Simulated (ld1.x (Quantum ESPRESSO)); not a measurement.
**Pseudopotential generation for antimony (Sb): TM semilocal, PBE, non-relativistic.**

ld1.x (Quantum ESPRESSO) 7.5 was run on this input:

```
&input
   title='Sb', zed=51., rel=0, dft='PBE', iswitch=3,
   config='[Kr] 4d10 5s2 5p3',
   nld=3, rlderiv=1.30, eminld=-12.0, emaxld=5.0, deld=0.04
 /
 &inputp
   pseudotype=1, tm=.true., lloc=1,
   nlcc=.false.,
   file_pseudopw='Sb.pp', file_wfcaegen='ae.wfc', file_wfcncgen='nc.wfc'
 /
3
4S  1  0   2.00   0.00  1.20  1.20  0.0
4D  3  2  10.00   0.00  0.40  0.40  0.0
4P  2  1   6.00   0.00  1.00  1.00  0.0
 &test
   configts(1)='4s2 4p6 4d10 5s2 5p3'
 /
```

Command:

```bash
ld1.x < Sb.in > Sb.out
```

Output (shortened: banner, matrices, multipoles, cross overlaps and the repeated all-electron block are left out):

```
[... start of the log left out ...]

     Message from routine run_pseudo:
     Warning: convergence not achieved
     Computing logarithmic derivative in   1.29945
     Computing the partial wave expansion
     R is outside the sphere for l=    0 j= 0.00
       no projector for channel:   1
     R is outside the sphere for l=    2 j= 0.00

     ---------------------- Testing the pseudopotential ----------------------

     Sb

     atomic number is 51.00   valence charge is 23.00
     dft =PBE   lsd =0 sic =0 latt =0  beta=0.20 tr2=1.0E-14
     mesh =1243 r(mesh) =  98.80758 xmin = -7.00 dx = 0.01250

     n l     nl             e AE (Ry)        e PS (Ry)    De AE-PS (Ry)
     1 0     4S   1( 2.00)      -10.12912       -0.00105      -10.12807  !
     2 1     4P   1( 6.00)       -7.30733       -0.00000       -7.30733  !
     3 2     4D   1(10.00)       -2.59066       -0.00000       -2.59066  !
     2 0     5S   1( 2.00)       -0.87432       -0.08609       -0.78823  !
     3 1     5P   1( 3.00)       -0.35996       -0.05627       -0.30370  !

     eps = 9.0E-01  iter =201

     Etot =  -12630.794772 Ry,   -6315.397386 Ha, -171850.717561 eV
     Etotps =   -44.713582 Ry,     -22.356791 Ha,    -608.359272 eV

     Ekin =     229.890195 Ry,     114.945098 Ha,    3127.815447 eV
     Encl =    -314.435435 Ry,    -157.217717 Ha,   -4278.112031 eV
     Ehrt =      47.575315 Ry,      23.787657 Ha,     647.295131 eV
     Ecxc =     -11.293626 Ry,      -5.646813 Ha,    -153.657610 eV
     Epseu=       3.549969 Ry,       1.774985 Ha,      48.299792 eV

     ---------------------- End of pseudopotential test ----------------------
```

The run took about 3.6 s on one core of a shared server CPU.
